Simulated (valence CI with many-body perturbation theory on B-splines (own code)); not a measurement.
# Forbidden lines of At63+

Method: relativistic CI+MBPT: four valence electrons over a frozen Dirac-Fock core [Ar], radial functions for each j: 9 s, 9 p, 10 d, 8 f, 5 g, 3 h, 1 i, with the one-electron correlation potential Σ1, the two-electron term Σ2, the three-electron term Σ3, Breit, model QED; selected CI, second order for the rest (own B-spline code, finite nucleus).

The last digits are not significant, and no measured levels were compared; by estimate large intervals hold to a few tenths of a per cent, small ones and those within an open d or f shell to about a per cent. The list stops below the first excitations out of the core. Only levels of the ground parity were solved; by the run's estimate the other parity begins above the list, which can be wrong where configurations are misplaced.

Lines 1 to 22 of 22 in falling wavelength, among levels below 2346000 cm⁻¹, chosen from the decays that carry over 1 % of a level's rate. Wavelengths and rates use the calculated energies. Electric multipoles are in the length gauge, E1 and E2 with the static RPA response of the core. Weak lines are less certain than strong ones. Lines between different terms over intervals too small for the method are left out, as are lines whose strength nearly cancels. The highest levels of a list are the least certain. Branching is blank where the lifetime is uncertain.

Levels are named by their leading jj configuration (3d3/2^4 stands for four electrons in 3d with j = 3/2), which in mixed levels can hold well under half, so a name can repeat and another be missing. Letters in brackets count levels of one name in rising energy.

| λ vac (nm) | Upper | Lower | Type | A (s⁻¹) | Branch % |
| --- | --- | --- | --- | --- | --- |
| 426.9 | (3d3/2^2 3d5/2^2) J=6 | (3d3/2^2 3d5/2^2) J=5 | M1 | 8.42e+01 |  |
| 342.0 | (3d3/2^3 3d5/2) J=3 | (3d3/2^3 3d5/2) J=2 | M1 | 2.35e+02 |  |
| 136.3 | (3d3/2^3 3d5/2) J=3 | (3d3/2^3 3d5/2) J=4 | M1 | 2.75e+03 |  |
| 65.79 | (3d3/2^3 3d5/2) J=2 | (3d3/2^3 3d5/2) J=1 | M1 | 3.82e+04 | 81.2 |
| 10.59 | (3d3/2^2 3d5/2^2) J=2 | (3d3/2^3 3d5/2) J=3 | M1 | 7.38e+05 | 1.7 |
| 10.29 | (3d3/2^2 3d5/2^2) J=4 [a] | (3d3/2^3 3d5/2) J=3 | M1 | 2.78e+06 | 10.3 |
| 10.27 | (3d3/2^2 3d5/2^2) J=2 | (3d3/2^3 3d5/2) J=2 | M1 | 7.36e+06 | 16.8 |
| 10.06 | (3d3/2^2 3d5/2^2) J=3 [a] | (3d3/2^3 3d5/2) J=3 | M1 | 1.53e+07 | 58.2 |
| 9.769 | (3d3/2^2 3d5/2^2) J=3 [a] | (3d3/2^3 3d5/2) J=2 | M1 | 1.08e+07 | 41.0 |
| 9.569 | (3d3/2^2 3d5/2^2) J=4 [a] | (3d3/2^3 3d5/2) J=4 | M1 | 2.41e+07 | 89.6 |
| 9.549 | (3d3/2^3 3d5/2) J=1 | (3d3/2^4) J=0 | M1 | 2.65e+07 | 100.0 |
| 9.146 | (3d3/2^2 3d5/2^2) J=5 | (3d3/2^3 3d5/2) J=4 | M1 | 1.25e+07 | 100.0 |
| 9.075 | (3d3/2^2 3d5/2^2) J=3 [b] | (3d3/2^3 3d5/2) J=3 | M1 | 3.81e+06 | 23.0 |
| 9.021 | (3d3/2^2 3d5/2^2) J=4 [b] | (3d3/2^3 3d5/2) J=3 | M1 | 4.64e+06 | 98.4 |
| 8.977 | (3d3/2^2 3d5/2^2) J=1 | (3d3/2^3 3d5/2) J=2 | M1 | 2.37e+07 | 99.6 |
| 8.954 | (3d3/2^2 3d5/2^2) J=6 | (3d3/2^3 3d5/2) J=4 | E2 | 1.80e+03 |  |
| 8.882 | (3d3/2^2 3d5/2^2) J=2 | (3d3/2^3 3d5/2) J=1 | M1 | 3.57e+07 | 81.5 |
| 8.848 | (3d3/2^2 3d5/2^2) J=0 | (3d3/2^3 3d5/2) J=1 | M1 | 5.80e+07 | 100.0 |
| 8.840 | (3d3/2^2 3d5/2^2) J=3 [b] | (3d3/2^3 3d5/2) J=2 | M1 | 3.89e+05 | 2.3 |
| 8.508 | (3d3/2^2 3d5/2^2) J=3 [b] | (3d3/2^3 3d5/2) J=4 | M1 | 1.24e+07 | 74.6 |
| 8.461 | (3d3/2^2 3d5/2^2) J=4 [b] | (3d3/2^3 3d5/2) J=4 | M1 | 5.57e+04 | 1.2 |
| 8.339 | (3d3/2^3 3d5/2) J=2 | (3d3/2^4) J=0 | E2 | 8.88e+03 | 18.9 |

Timing: the calculation behind this took 96 s on one thread of AMD EPYC 7B13 (Zen 3). The host was shared with other jobs.
